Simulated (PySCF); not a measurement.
A geometry optimisation on W(CO)6, `[O+]#[C-]->[W](<-[C-]#[O+])(<-[C-]#[O+])(<-[C-]#[O+])(<-[C-]#[O+])<-[C-]#[O+]`.

Method: PBE0-D3(BJ)/def2-SVP geometry optimisation, gas phase, def2 core potentials past Kr (PySCF 2.14.0). Start geometry: GFN2-xTB. The input is one job of a driver script: a line of settings, then coordinates in Å.

Input:
```
{"job": {"xc": "PBE0", "basis": "def2-SVP", "d3": "d3bj", "grid": 1, "maxiter": 30, "kind": "geom"}, "charge": 0, "multiplicity": 1}
W      0.000500    -0.000490    -0.000290
C     -0.010280    -0.003130     2.009990
O     -0.018110    -0.004550     3.146920
C      0.009800     0.003590    -2.010640
O      0.015880     0.007930    -3.147280
C      2.010990     0.008450     0.005920
O      3.147770     0.013510     0.007530
C     -2.009940    -0.009170    -0.007770
O     -3.146620    -0.014910    -0.011960
C     -0.009640     2.009920     0.002960
O     -0.017310     3.146580     0.005540
C      0.010810    -2.010480    -0.001370
O      0.016160    -3.147280     0.000450
```

Output:
```
step   0  E = -745.95540705  max force = 0.015124
step   1  E = -745.96163074  max force = 0.013902
step   2  E = -745.96573756  max force = 0.002964
step   3  E = -745.96581997  max force = 0.000277
step   4  E = -745.96582150  max force = 0.000285
optimisation converged
```

Energies in Eh; «max force» is the largest Cartesian gradient component in Eh/bohr.

Question: Give the first gradient maximum in eV/Å.

Answer: With 1 Eh/bohr = 51.422 eV/Å, 0.778 eV/Å.

Question: How much energy does the optimisation release, in eV?

Answer: E(step 0) − E(last step) = 0.010414 Eh, which is 0.283 eV.

Summary of the converged run: final energy -745.96582 Eh after 4 steps; dipole 0.00 D.

Question: Where do the atoms end?

Answer: 0.062 Å rms from the input after alignment:
```
atom  x, y, z in Å
W1     0.0007    0.0001    0.0003
C2    -0.0118   -0.0038    2.0725
O3    -0.0188   -0.0056    3.2144
C4     0.0108    0.0041   -2.0719
O5     0.0165    0.0069   -3.2137
C6     2.0729    0.0081    0.0046
O7     3.2148    0.0127    0.0068
C8    -2.0715   -0.0089   -0.0067
O9    -3.2133   -0.0139   -0.0105
C10   -0.0108    2.0722    0.0023
O11   -0.0172    3.2141    0.0038
C12    0.0110   -2.0721   -0.0010
O13    0.0166   -3.2140   -0.0009
```

Time: 50 s wall, 2.2 min CPU; peak memory 1.1 GiB. Hardware: an AMD EPYC 9R45 with 2 threads, shared host with 96 logical CPUs at a one-minute load of 40.
Labels such as C1 count atoms from 1, the log's own numbers from 0.
